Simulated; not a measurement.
The numbers below are computed, except where a source is named.
Species: the actinium ion Ac49+. Configuration: [Kr] 4d4 (the NIST ground configuration). Code: a radial shooting solver on a logarithmic mesh with Libxc functionals. Model: scalar-relativistic Kohn-Sham, r2SCAN, spin-polarised, spherical densities, finite nucleus; open shells are filled with parallel spins first (spin-orbit coupling, left out, can overturn this in heavy ions); meta-GGA in the generalised Kohn-Sham scheme; Fermi nuclear charge, rms radius 5.6697 fm.

Unscreened Slater integrals over Kohn-Sham orbitals (hartree). They are taken over the spin-up orbitals.

| integral | value |
|---|---|
| F0(4d,4d) | 2.7772 |
| F2(4d,4d) | 1.4140 |
| F4(4d,4d) | 0.96519 |
| F0(4d,4p) | 2.7640 |
| F2(4d,4p) | 1.4128 |
| G1(4d,4p) | 1.7490 |
| G3(4d,4p) | 1.1245 |
| F0(4d,4s) | 2.8225 |
| G2(4d,4s) | 1.4068 |
| F0(4d,3d) | 3.5483 |
| F2(4d,3d) | 1.0673 |
| F4(4d,3d) | 0.53986 |
| G0(4d,3d) | 0.33577 |
| G2(4d,3d) | 0.43322 |
| G4(4d,3d) | 0.34308 |
| F0(4p,4p) | 2.7596 |
| F2(4p,4p) | 1.4340 |
| F0(4p,4s) | 2.8159 |
| G1(4p,4s) | 1.8907 |
| F0(4p,3d) | 3.4932 |
| F2(4p,3d) | 1.0129 |
| G1(4p,3d) | 0.32611 |
| G3(4p,3d) | 0.33148 |
| F0(4s,4s) | 2.8786 |
| F0(4s,3d) | 3.5991 |
| G2(4s,3d) | 0.34817 |
| F0(3d,3d) | 6.3854 |
| F2(3d,3d) | 3.2715 |
| F4(3d,3d) | 2.1092 |

Derived for the open shells (J is the average intra-shell exchange parameter used in DFT+U). 4d: Racah B = F2/49 - 5 F4/441 = 0.01791 hartree, C = 35 F4/441 = 0.07660 hartree, C/B = 4.28, F4/F2 = 0.683, J = (F2 + F4)/14 = 0.1699 hartree.

The calculation behind this needed 0.14 s on one thread (processor not recorded).
